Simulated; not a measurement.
Born–Oppenheimer molecular dynamics of CH₉BN₂S (14 atoms, charge 0, multiplicity 1). It starts at the highest image of a converged band. Of that band: The profile has 2 maxima (images 3, 6) with wells between them (image 5): this band takes more than one step, which may be the mechanism or a detour left from its start path. A vibrational analysis at the climbing image gives one clearly imaginary mode, 620i cm⁻¹: a first-order saddle point.

These are results of RKS PBE/def2-SVP, not measurements.

```
ensemble                      : NVE (velocity Verlet)
time step                     : 0.5 fs
steps asked                   : 200
starting velocities drawn for : 300 K
seed                          : 4877
```

Frames 1 fs apart, positions in Å, forces in eV/Å.

Velocities at 85 fs (Å/ps):

```
B 1.42 -2.90 -6.42
N 2.65 -12.19 2.76
H -4.58 -16.25 11.09
H 9.48 -6.67 4.30
C 2.72 -7.71 0.15
H 1.96 6.06 -22.79
H 1.54 -7.52 4.14
H 4.85 -24.38 7.20
N -3.06 -6.26 -1.30
H 26.83 -16.76 0.61
H -0.95 20.00 26.93
S -2.46 12.96 1.06
H 11.51 24.22 -18.38
H -14.17 -11.64 -0.26
```

```xyz
14
Properties=species:S:1:pos:R:3:forces:R:3 time_fs=85 energy_less_start_eV=-0.331 T=514
B -0.030 -0.472 0.110 0.52 -0.45 -0.49
N -0.001 -0.729 1.510 -0.17 0.48 -0.65
H -0.811 -0.774 2.107 -0.40 -0.19 0.33
H 0.878 -0.736 1.987 0.65 0.13 0.59
C 1.337 -0.269 -0.730 -0.66 -0.31 -0.54
H 1.266 -1.094 -1.495 0.23 0.44 0.09
H 1.485 0.701 -1.293 -0.16 -0.54 0.51
H 2.226 -0.510 -0.136 0.42 0.18 0.22
N -1.209 -0.669 -0.654 -1.46 -0.01 0.81
H -2.162 -0.891 -0.286 1.02 0.22 -0.26
H -1.204 -0.566 -1.653 -0.01 0.14 -0.65
S -0.534 3.499 0.701 0.47 -2.52 0.25
H -1.564 3.353 -0.161 -0.21 -0.01 -0.18
H -0.372 1.995 0.770 -0.23 2.43 -0.02
14
Properties=species:S:1:pos:R:3:forces:R:3 time_fs=86 energy_less_start_eV=-0.313 T=503
B -0.029 -0.475 0.104 0.43 -0.61 -0.10
N 0.002 -0.741 1.512 -0.20 0.50 -0.44
H -0.817 -0.791 2.119 0.08 -0.14 -0.02
H 0.890 -0.742 1.994 0.21 0.12 0.36
C 1.339 -0.276 -0.730 -0.41 -0.50 -0.45
H 1.269 -1.085 -1.517 0.22 0.45 0.23
H 1.486 0.691 -1.287 -0.08 -0.37 0.48
H 2.233 -0.534 -0.128 0.13 0.27 -0.01
N -1.212 -0.675 -0.655 -0.30 0.13 1.47
H -2.132 -0.907 -0.287 -0.04 0.00 0.11
H -1.205 -0.545 -1.631 -0.06 0.25 -1.68
S -0.536 3.512 0.702 0.41 -2.64 0.22
H -1.553 3.377 -0.180 -0.17 -0.01 -0.15
H -0.387 1.995 0.769 -0.22 2.54 -0.02
14
Properties=species:S:1:pos:R:3:forces:R:3 time_fs=87 energy_less_start_eV=-0.322 T=509
B -0.027 -0.478 0.097 0.36 -0.76 0.28
N 0.004 -0.752 1.515 -0.06 0.52 -0.17
H -0.822 -0.810 2.131 0.49 -0.09 -0.33
H 0.904 -0.747 2.004 -0.34 0.11 0.05
C 1.341 -0.285 -0.730 -0.16 -0.73 -0.20
H 1.274 -1.073 -1.537 0.20 0.36 0.29
H 1.486 0.678 -1.276 0.01 -0.07 0.37
H 2.240 -0.554 -0.120 -0.17 0.36 -0.23
N -1.216 -0.681 -0.655 1.04 0.44 1.15
H -2.102 -0.923 -0.286 -1.26 -0.31 0.55
H -1.207 -0.522 -1.624 -0.12 0.27 -1.81
S -0.538 3.523 0.703 0.28 -2.52 0.13
H -1.544 3.401 -0.201 -0.08 0.01 -0.07
H -0.405 2.019 0.769 -0.19 2.41 -0.02
14
Properties=species:S:1:pos:R:3:forces:R:3 time_fs=88 energy_less_start_eV=-0.384 T=549
B -0.024 -0.483 0.090 0.29 -0.90 0.64
N 0.007 -0.763 1.517 0.14 0.53 -0.05
H -0.823 -0.829 2.140 0.70 -0.04 -0.52
H 0.915 -0.751 2.015 -0.75 0.08 -0.20
C 1.343 -0.293 -0.731 0.02 -0.90 0.10
H 1.281 -1.057 -1.554 0.17 0.19 0.26
H 1.486 0.664 -1.261 0.10 0.30 0.22
H 2.247 -0.572 -0.115 -0.38 0.42 -0.39
N -1.219 -0.687 -0.654 1.84 0.80 0.07
H -2.083 -0.942 -0.280 -1.95 -0.50 0.78
H -1.210 -0.497 -1.633 -0.21 0.11 -0.96
S -0.540 3.534 0.704 0.11 -2.09 0.00
H -1.536 3.425 -0.222 0.05 0.02 0.04
H -0.424 2.066 0.768 -0.13 1.97 0.00
14
Properties=species:S:1:pos:R:3:forces:R:3 time_fs=89 energy_less_start_eV=-0.479 T=609
B -0.022 -0.488 0.085 0.24 -1.03 0.96
N 0.009 -0.774 1.519 0.33 0.56 -0.19
H -0.817 -0.849 2.144 0.65 -0.01 -0.52
H 0.919 -0.754 2.024 -0.89 0.06 -0.32
C 1.345 -0.303 -0.732 0.10 -0.93 0.36
H 1.290 -1.040 -1.569 0.13 -0.03 0.15
H 1.487 0.652 -1.244 0.16 0.63 0.10
H 2.249 -0.585 -0.113 -0.45 0.42 -0.44
N -1.221 -0.692 -0.653 1.58 0.96 -0.89
H -2.083 -0.965 -0.267 -1.58 -0.38 0.55
H -1.214 -0.470 -1.652 -0.29 -0.16 0.21
S -0.543 3.545 0.706 -0.09 -1.23 -0.16
H -1.528 3.450 -0.243 0.16 0.04 0.16
H -0.444 2.132 0.767 -0.05 1.10 0.04
14
Properties=species:S:1:pos:R:3:forces:R:3 time_fs=90 energy_less_start_eV=-0.513 T=630
B -0.019 -0.494 0.080 0.18 -1.14 1.22
N 0.012 -0.785 1.521 0.46 0.60 -0.60
H -0.805 -0.869 2.144 0.36 -0.01 -0.36
H 0.915 -0.756 2.030 -0.72 0.04 -0.29
C 1.347 -0.313 -0.732 0.07 -0.73 0.45
H 1.300 -1.022 -1.583 0.10 -0.24 0.01
H 1.490 0.647 -1.226 0.19 0.78 0.05
H 2.248 -0.594 -0.115 -0.37 0.36 -0.38
N -1.221 -0.697 -0.653 0.55 0.84 -1.24
H -2.097 -0.992 -0.248 -0.47 0.01 0.00
H -1.222 -0.445 -1.669 -0.34 -0.43 1.11
S -0.545 3.555 0.707 -0.28 0.24 -0.32
H -1.517 3.475 -0.262 0.24 0.05 0.24
H -0.465 2.208 0.767 0.05 -0.36 0.10
14
Properties=species:S:1:pos:R:3:forces:R:3 time_fs=91 energy_less_start_eV=-0.413 T=566
B -0.016 -0.501 0.076 0.10 -1.22 1.41
N 0.015 -0.795 1.522 0.48 0.65 -1.22
H -0.789 -0.888 2.140 -0.10 -0.03 -0.08
H 0.904 -0.758 2.033 -0.28 0.03 -0.12
C 1.349 -0.324 -0.732 -0.06 -0.30 0.33
H 1.311 -1.007 -1.596 0.07 -0.38 -0.11
H 1.494 0.649 -1.208 0.16 0.69 0.10
H 2.243 -0.600 -0.121 -0.15 0.25 -0.22
N -1.222 -0.701 -0.654 -0.50 0.58 -1.08
H -2.116 -1.019 -0.230 0.63 0.42 -0.55
H -1.233 -0.424 -1.676 -0.35 -0.59 1.51
S -0.547 3.565 0.708 -0.40 2.18 -0.45
H -1.505 3.500 -0.279 0.28 0.05 0.29
H -0.485 2.281 0.768 0.14 -2.31 0.20
14
Properties=species:S:1:pos:R:3:forces:R:3 time_fs=92 energy_less_start_eV=-0.263 T=472
B -0.013 -0.509 0.073 0.00 -1.29 1.50
N 0.018 -0.805 1.523 0.35 0.67 -1.84
H -0.775 -0.909 2.135 -0.54 -0.07 0.18
H 0.890 -0.760 2.035 0.28 0.04 0.13
C 1.352 -0.335 -0.731 -0.25 0.25 0.01
H 1.322 -0.995 -1.611 0.04 -0.43 -0.15
H 1.500 0.658 -1.189 0.10 0.39 0.22
H 2.236 -0.604 -0.129 0.16 0.10 0.02
N -1.222 -0.705 -0.655 -1.12 0.31 -0.58
H -2.129 -1.042 -0.217 1.31 0.71 -0.89
H -1.247 -0.408 -1.668 -0.34 -0.61 1.39
S -0.549 3.576 0.709 -0.40 3.80 -0.52
H -1.490 3.525 -0.294 0.25 0.04 0.27
H -0.505 2.331 0.771 0.16 -3.91 0.28
14
Properties=species:S:1:pos:R:3:forces:R:3 time_fs=93 energy_less_start_eV=-0.256 T=468
B -0.010 -0.518 0.072 -0.11 -1.33 1.48
N 0.022 -0.814 1.522 0.11 0.67 -2.20
H -0.765 -0.930 2.132 -0.77 -0.09 0.29
H 0.879 -0.761 2.038 0.74 0.06 0.33
C 1.353 -0.346 -0.731 -0.43 0.77 -0.39
H 1.334 -0.988 -1.627 0.02 -0.37 -0.09
H 1.507 0.670 -1.168 0.01 0.01 0.32
H 2.232 -0.607 -0.136 0.47 -0.05 0.25
N -1.224 -0.708 -0.657 -1.21 0.06 0.18
H -2.130 -1.058 -0.212 1.47 0.81 -0.96
H -1.265 -0.399 -1.647 -0.31 -0.47 0.78
S -0.552 3.588 0.710 -0.27 3.91 -0.46
H -1.472 3.551 -0.305 0.18 0.02 0.20
H -0.522 2.345 0.776 0.11 -4.01 0.28
14
Properties=species:S:1:pos:R:3:forces:R:3 time_fs=94 energy_less_start_eV=-0.408 T=563
B -0.007 -0.529 0.072 -0.22 -1.34 1.33
N 0.026 -0.823 1.520 -0.13 0.61 -2.06
H -0.763 -0.951 2.131 -0.66 -0.06 0.16
H 0.875 -0.762 2.045 0.85 0.06 0.34
C 1.355 -0.356 -0.731 -0.48 1.14 -0.72
H 1.346 -0.984 -1.643 0.00 -0.24 0.06
H 1.514 0.682 -1.143 -0.07 -0.33 0.38
H 2.231 -0.610 -0.141 0.63 -0.16 0.38
N -1.226 -0.712 -0.658 -0.78 -0.14 1.06
H -2.117 -1.067 -0.216 1.12 0.70 -0.76
H -1.285 -0.394 -1.620 -0.28 -0.16 -0.20
S -0.554 3.601 0.710 -0.07 2.44 -0.24
H -1.453 3.578 -0.315 0.06 -0.01 0.07
H -0.539 2.321 0.784 0.02 -2.51 0.19
14
Properties=species:S:1:pos:R:3:forces:R:3 time_fs=95 energy_less_start_eV=-0.527 T=639
B -0.004 -0.541 0.073 -0.30 -1.30 1.08
N 0.029 -0.831 1.517 -0.23 0.53 -1.46
H -0.767 -0.974 2.132 -0.30 0.01 -0.13
H 0.878 -0.763 2.054 0.56 0.03 0.13
C 1.356 -0.366 -0.731 -0.33 1.28 -0.84
H 1.358 -0.982 -1.659 -0.02 -0.08 0.23
H 1.520 0.692 -1.115 -0.14 -0.55 0.36
H 2.236 -0.615 -0.143 0.58 -0.20 0.36
N -1.229 -0.715 -0.659 0.15 -0.17 1.69
H -2.093 -1.069 -0.228 0.27 0.35 -0.27
H -1.308 -0.390 -1.593 -0.25 0.19 -1.19
S -0.557 3.615 0.711 0.10 0.50 0.04
H -1.433 3.604 -0.325 -0.06 -0.04 -0.07
H -0.555 2.274 0.793 -0.03 -0.54 0.05
14
Properties=species:S:1:pos:R:3:forces:R:3 time_fs=96 energy_less_start_eV=-0.500 T=622
B -0.002 -0.553 0.075 -0.34 -1.22 0.76
N 0.033 -0.839 1.512 -0.18 0.43 -0.64
H -0.774 -0.996 2.131 0.13 0.10 -0.44
H 0.887 -0.762 2.065 0.06 -0.03 -0.21
C 1.357 -0.374 -0.732 -0.02 1.23 -0.70
H 1.370 -0.981 -1.673 -0.05 0.05 0.38
H 1.525 0.696 -1.084 -0.18 -0.62 0.27
H 2.247 -0.621 -0.142 0.31 -0.19 0.21
N -1.231 -0.719 -0.659 1.37 0.11 1.57
H -2.068 -1.068 -0.242 -0.93 -0.16 0.40
H -1.333 -0.384 -1.579 -0.19 0.38 -1.62
S -0.560 3.629 0.711 0.22 -1.02 0.29
H -1.415 3.629 -0.335 -0.17 -0.08 -0.20
H -0.572 2.221 0.803 -0.04 1.00 -0.08
```

Of the whole run (100 fs, mean temperature of the second half 576 K): The conserved energy stayed within 0.31 meV per atom of its start (net change 0.12 meV per atom), so the integration is sound. The kinetic energy rose, since the run started high on the potential surface and went downhill. It ends in pieces (CH7BN2 + H2S), so much of that is their flight and rotation, not heat. A run of 0.1 ps of so small a system gives no equilibrium averages. The orbitals stay closed-shell, which can raise the energy where a bond breaks towards radicals; this wasn't checked here.

Time of the run: 2.1 min on 4 threads of Intel(R) Xeon(R) 6975P-C (Granite Rapids), with other jobs on the host, peak memory 0.17 GiB.
